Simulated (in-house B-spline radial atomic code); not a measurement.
Ionisation energies along the 23-electron series, configuration [Ar] 3d5, as differences of self-consistent energies. NIST's values go from ground level to ground level; the uncertainty of those that are theory runs from under 0.1 % in few-electron ions to several per cent in heavy many-electron ones. Computed with an all-electron radial atomic-structure program (B-spline basis): non-relativistic Hartree-Fock, average of the configuration, point nuclei.

This level leaves out relativity, spin-orbit splitting included, which matters for heavy ions.

```tsv
ion	configuration after	ionisation energy (eV)	IE/(q+1)² (eV)	-ε less Coulomb ΔSCF (eV)	tabulated value (eV)	tabulated kind	computed minus tabulated (eV)
Bk74+	[Ar] 3d4	9445.6	1.6792	2.7087	9420	tabulated theory	26
Cf75+	[Ar] 3d4	9687.1	1.6771	2.7096	9660	tabulated theory	27
Es76+	[Ar] 3d4	9931.6	1.6751	2.7105	9910	tabulated theory	22
Fm77+	[Ar] 3d4	10179.1	1.6731	2.7114	10160	tabulated theory	19
Md78+	[Ar] 3d4	10429.7	1.6712	2.7122	10410	tabulated theory	20
No79+	[Ar] 3d4	10683.3	1.6693	2.7131	10660	tabulated theory	23
Lr80+	[Ar] 3d4	10939.9	1.6674	2.7139	10920	tabulated theory	20
Rf81+	[Ar] 3d4	11199.5	1.6656	2.7147	11180	tabulated theory	19
Db82+	[Ar] 3d4	11462.1	1.6638	2.7155	11440	tabulated theory	22
```

Time and hardware: 18 timed runs behind this took 0.03 to 0.06 s of wall time each (median 0.05 s), on one thread (processor not recorded).
